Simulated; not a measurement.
Input:

Input:
```yaml
crystal:
  periodic: [false, false, false]
  atoms:
    - {symbol: K, position_ang: [-0.00000000, -0.00000000, -2.27610594]}
    - {symbol: I, position_ang: [0.00000000, 0.00000000, 0.81596251]}
basis:
  gaussian:
    orbitals: STO-3G
hamiltonian:
  xc: {name: PBE0}
```

Task: Predict the final energy.

Result: -7446.25551 Eh (PBE0/STO-3G). The basis has 40 functions.
